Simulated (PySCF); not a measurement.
Au(CO)(vinyl), C3H3AuO (singlet state).
SMILES: `C=[CH][Au]<-[C-]#[O+]`

The closed-shell ground state was solved at several levels (PySCF, density fitting, gas phase). Isolated species at its PBE0-D3(BJ)/def2-SVP geometry, gas phase. Atoms past krypton carry effective core potentials; spin–orbit coupling is left out.

| level | basis functions | HOMO (eV) | LUMO (eV) | gap (eV) | dipole (D) |
| --- | --- | --- | --- | --- | --- |
| PBE0/pcSseg-1 (def2-TZVP on Au) | 123 | -7.21 | -2.10 | 5.11 | 2.02 |
| B3LYP/pcSseg-1 (def2-TZVP on Au) | 123 | -6.99 | -2.33 | 4.66 | 1.90 |

Task: What might CAM-B3LYP/def2-SVPD (142 basis functions) give for the same quantities?

Result: HOMO -8.48 eV, LUMO -1.10 eV, gap 7.38 eV, dipole 2.18 D.

Task: Over all these levels, which gives the widest orbital gap and which the narrowest?

Result: CAM-B3LYP/def2-SVPD (range-separated hybrid) has the widest, 7.38 eV, and B3LYP/pcSseg-1 (def2-TZVP on Au) (global hybrid, 20 % exact exchange) the narrowest, 4.66 eV. Functional and basis both differ between the two, so the spread mixes both effects.

Task: How far do the dipole and the HOMO energy spread over the levels?

Result: The dipole runs from 1.90 to 2.18 D (mean 2.03 D) and the HOMO from -8.48 to -6.99 eV.

Wall-clock times with 8 atoms in the input: B3LYP/pcSseg-1 Au:def2-TZVP NMR shielding, 8.3 s; PBE0/pcSseg-1 Au:def2-TZVP NMR shielding, 8.5 s; TDDFT CAM-B3LYP/def2-SVPD, 55 s. They ran on one thread (processor not recorded). The times give a sense of scale, and aren't a controlled comparison.
